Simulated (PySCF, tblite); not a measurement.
Isomers of C7H8P2. Level: GFN2-xTB in tblite, geometry and Hessian alike; calculated harmonic values, unscaled, isolated species. Against measured fundamentals such values can be off by several per cent, at times by over 20. Modes of hydrogen on phosphorus can be 10 to 20 % off. One conformer each.

Electronic energies: PBE0/pcSseg-1 single points on the GFN2-xTB geometries (PySCF, gas phase).

| SMILES | electronic energy, lowest = 0 (kcal/mol) |
| --- | --- |
| [H]/P=P/Cc1ccccc1 | 0.0 |
| c1cc(C2CC2)pcp1 | 21.6 |
| c1cpc(C2CC2)pc1 | 22.5 |

Problem. How do GFN2-xTB zero-point energies change the relative energies?

Solution. 
```csv
SMILES,ZPE (kcal/mol),of it from modes above 1550 cm⁻¹,electronic (kcal/mol),"with ZPE, lowest = 0 (kcal/mol)",lowest mode (cm⁻¹),rings
[H]/P=P/Cc1ccccc1,78.6,38.2,0.0,0.0,10,1
c1cc(C2CC2)pcp1,79.8,34.8,21.6,22.8,52,2
c1cpc(C2CC2)pc1,79.8,34.9,22.5,23.7,59,2
```

The zero-point energies span 1.2 kcal/mol, from `[H]/P=P/Cc1ccccc1` to `c1cc(C2CC2)pcp1`. The order is unchanged.

Problem. And how do the electronic energies of GFN2-xTB itself compare?

Solution. `[H]/P=P/Cc1ccccc1` 0.0; `c1cc(C2CC2)pcp1` 29.7; `c1cpc(C2CC2)pc1` 30.7 kcal/mol, lowest = 0. Against the energies above, taken from the same isomer `[H]/P=P/Cc1ccccc1`, the largest difference is 8.2 kcal/mol.

Wall-clock times with 17 atoms in the input, where recorded: PBE0/pcSseg-1 NMR shielding in PySCF (3 runs), 46 s to 2.1 min each. They ran on one thread of Intel Xeon at 2.5 GHz (where recorded). Some hosts were shared, so the times are rough.
